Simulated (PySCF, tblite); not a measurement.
Complex of MgCl2 and fluoromethane

A gas-phase complex of MgCl2 and fluoromethane; neutral, singlet. The structure comes from a short search (6 tight-binding starts) and was relaxed by PBE0-D3(BJ)/def2-SVPD; another way of binding may lie lower. Frequencies by PBE0-D3(BJ)/def2-SVPD show no clear imaginary mode.

```json
{"part": "1", "name": "MgCl2", "SMILES": "[Cl][Mg][Cl]", "atoms": "1–3", "charge": "0", "multiplicity": "1"}
{"part": "2", "name": "fluoromethane", "SMILES": "CF", "atoms": "4–8", "charge": "0", "multiplicity": "1"}
```

```xyz
8

Cl    1.935    0.277   -0.811
Mg   -0.136   -0.479   -0.534
Cl   -1.756   -1.486    0.640
C    -2.557   -0.360   -2.509
F    -1.186   -0.079   -2.229
H    -3.034   -0.598   -1.552
H    -2.963    0.542   -2.977
H    -2.567   -1.216   -3.191
```
(Å; atoms numbered from 1)

Contacts between parts, classed by geometry: Mg2···F5 2.034 Å (ion contact); H6···Cl3 2.689 Å (C–H hydrogen bond, 125°).

Deforming the relaxed parts to their shape here costs 3.7 kcal/mol, which the interaction energies leave out.

Interaction energies are complex less parts, with the parts frozen as they stand in it; counterpoise-corrected, in kcal/mol (PySCF).

Q: How strongly do the parts interact, level by level?

A: 
```csv
level,interaction,superposition error removed
wB97M-D3(BJ)/def2-TZVPD,-20.01,-0.37
PBE0-D3(BJ)/def2-TZVPD,-20.07,-0.41
```

Q: What holds them together? Decompose the wB97M-D3(BJ)/def2-TZVPD energy: frozen parts, their antisymmetrised product, then relaxation.

A: electrostatic -27.9, Pauli repulsion +22.4, orbital relaxation -13.1, dispersion correction -1.8 kcal/mol, which sum to the value before the counterpoise correction; the Pauli term holds the exchange-correlation of the frozen density too. Of the attraction, 65 % is electrostatic, 31 % is orbital relaxation, 4 % is dispersion correction.

The parts were also relaxed and run alone, at the levels used for the complex: shieldings by PBE0/pcSseg-2; core levels by delta-SCF with SCAN, pcX-2 on the ionised atom and pcseg-1 elsewhere, spin-free X2C.

Values alone: C4–H6 bond (Å): 1.099; shielding of Mg2 (ppm): 505.5; shielding of F5 (ppm): 465.8; shielding of H6 (ppm): 27.01; shielding of Cl3 (ppm): 1068.9; Mg2 1s core level (eV): 1313.54; F5 1s core level (eV): 692.76.

Q: How do these values change when the complex forms?

A: 
```
              property    alone  in the complex  change
        C4–H6 bond (Å)    1.099           1.095  -0.004
shielding of Mg2 (ppm)    505.5           516.6   +11.1
 shielding of F5 (ppm)    465.8           447.5   -18.3
 shielding of H6 (ppm)    27.01           25.13   -1.88
shielding of Cl3 (ppm)   1068.9          1062.3    -6.5
Mg2 1s core level (eV)  1313.54         1312.65   -0.90
 F5 1s core level (eV)   692.76          695.12   +2.35
```

Q: What are the binding energy from relaxed parts (wB97M-D3(BJ)/def2-TZVPD), and ΔH and ΔG of association at 298.15 K and 1 atm?

A: -16.31 kcal/mol, -15.27 with zero-point energy; ΔH -15.3 and ΔG -7.3 kcal/mol, from harmonic vibrations by PBE0-D3(BJ)/def2-SVPD with low modes damped.

The 5 runs behind this took 7.5 min in all, one thread each of Arm Neoverse V2 on a shared host, launched as `OMP_NUM_THREADS=1 python cluster_run.py task.json out`.
